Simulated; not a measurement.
Reactions of `COC[SiH2]O`.

Calculated with an electronic-structure code (gas phase, PBE0-D4/def2-TZVP geometries, no zero-point term in ΔE). CCSD(T)/CBS is the MP2 limit (def2-TZVPP, def2-QZVPP) plus CCSD(T) − MP2 in def2-TZVPP, frozen cores. This one scheme is used for every species. DFT in def2-TZVPP. B3LYP here is the variant with VWN-RPA as its local correlation; programs differ in this. Elements past krypton have def2 core potentials. For Br, Ga, Ge, Sb, Se outer-core shells are correlated without core-valence functions, which leaves a few kJ/mol of doubt a bond. Scalar relativity is left out up to krypton. Each species was taken in one conformer, which may not be the lowest.

```
                                                          reaction  B3LYP-D4 (kcal/mol)  PBE0-D4 (kcal/mol)  r2SCAN-D4 (kcal/mol)  B2PLYP (kcal/mol)  CCSD(T)/CBS(def2) (kcal/mol)
                         `COC[SiH2]O` + HBr → `O[SiH2]CBr` + CH₃OH                 -8.2                -8.9                  -8.2               -9.5                         -10.2
                   `COC[SiH2]O` + `CCCOC` → `CC[SiH2]O` + `COCCOC`                 -3.7                -3.7                  -3.4               -3.8                          -3.6
        `COC[SiH2]O` + `[NH2][GaH2]` → `[NH2][GaH][SiH2]O` + `COC`                 -6.0                -6.8                  -5.4               -6.0                          -5.8
                           `COC[SiH2]O` + H₂S → `COCS` + `O[SiH3]`                  5.1                 5.0                   5.1                4.4                           5.4
                       `COC[SiH2]O` + `CCN` → `CCCN` + `OC[SiH2]O`                 -8.1                -9.5                  -8.8               -9.0                         -10.0
                          `COC[SiH2]O` + H₂S → `O[SiH2]CS` + CH₃OH                -10.0               -11.6                 -10.6              -10.7                         -11.7
                      `COC[SiH2]O` + H₂Se → `O[SiH2][SeH]` + `COC`                -19.8               -20.8                 -20.5              -20.9                         -20.6
             `COC[SiH2]O` + `[SbH3]` → `CO[CH2][SbH2]` + `O[SiH3]`                  4.8                 5.7                   5.9                3.9                           3.5
`COC[SiH2]O` + `[NH2][GeH2][OH]` → `O[SiH2][NH][GeH2][OH]` + `COC`                -25.1               -24.0                 -24.5              -25.4                         -25.2
               `COC[SiH2]O` + `CC(O)=S` → `CC(=S)O[SiH2]O` + `COC`                -22.5               -19.9                 -20.8              -22.8                         -22.3
```

Largest T1 diagnostic: 0.017, for `CC(O)=S`.

Wall-clock times of runs on species here (2 to 16 atoms): PBE0-D4/def2-TZVPP single point (25 runs), 0.25 to 3.9 s each on 2 to 4 threads, plus one NVIDIA H100 GPU for 3 of the runs; r2SCAN-D4/def2-TZVPP single point (25 runs), 0.45 to 7.5 s each on 2 to 4 threads, plus one NVIDIA H100 GPU for 3 of the runs; CCSD(T)/def2-TZVPP single point (25 runs), 0.3 s to 14 min each on 2 to 4 threads, plus one NVIDIA H100 GPU for 4 of the runs; PBE0-D4/def2-TZVP vibrational analysis (20 runs), 2.9 s to 3.6 min each on 2 to 4 threads, plus one NVIDIA H100 GPU for one of the runs. They ran on various AMD EPYC, Arm Neoverse and Intel Xeon processors (where recorded). Some hosts and some GPUs were shared with other jobs. The program was a development build.
